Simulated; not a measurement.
All-electron atom: Th44+ in [Kr] 4d10.

Method: non-relativistic Kohn-Sham, LB94 model potential, spin-polarised, spherical densities, point nucleus; relativity is left out, which matters for an element this heavy; computed with a radial shooting solver on a logarithmic mesh with Libxc functionals.

Energy parts (hartree):
part                   energy
kinetic            23162.5011
electron-nucleus  -51391.9439
Hartree             5424.4322
(The LB94 potential has no energy functional, so no total or exchange-correlation energy is given.)

Orbitals (lengths in bohr, moments of r in powers of bohr; r(max) is where P^2 peaks):
1s: occ. 2; eigenvalue (hartree) -3606.907; r(max) 0.01116; <1/r> 89.48
2s: occ. 2; eigenvalue (hartree) -682.9185; r(max) 0.06038; <1/r> 21.19
2p: occ. 6; eigenvalue (hartree) -662.7938; r(max) 0.04673; <1/r> 21.26
3s: occ. 2; eigenvalue (hartree) -224.0117; r(max) 0.1628; <1/r> 8.418
3p: occ. 6; eigenvalue (hartree) -214.3892; r(max) 0.1526; <1/r> 8.379
3d: occ. 10; eigenvalue (hartree) -196.4326; r(max) 0.1191; <1/r> 8.303
4s: occ. 2; eigenvalue (hartree) -100.4742; r(max) 0.3420; <1/r> 4.096
4p: occ. 6; eigenvalue (hartree) -96.05396; r(max) 0.3370; <1/r> 4.047
4d: occ. 10; eigenvalue (hartree) -88.04998; r(max) 0.3202; <1/r> 3.952

The highest occupied level is 4d at -2396.0 eV. For comparison, the ionisation energy in NIST's Atomic Spectra Database is 2390 eV (theoretical). In exact Kohn-Sham theory the highest level is minus the ionisation energy, but local and semilocal functionals leave it too shallow, through self-interaction and a potential that decays too fast; potentials with the right tail come closer. The electron density at the nucleus is 5.259e+05 e/bohr^3.

The run behind this took 0.15 s on one thread (processor not recorded).
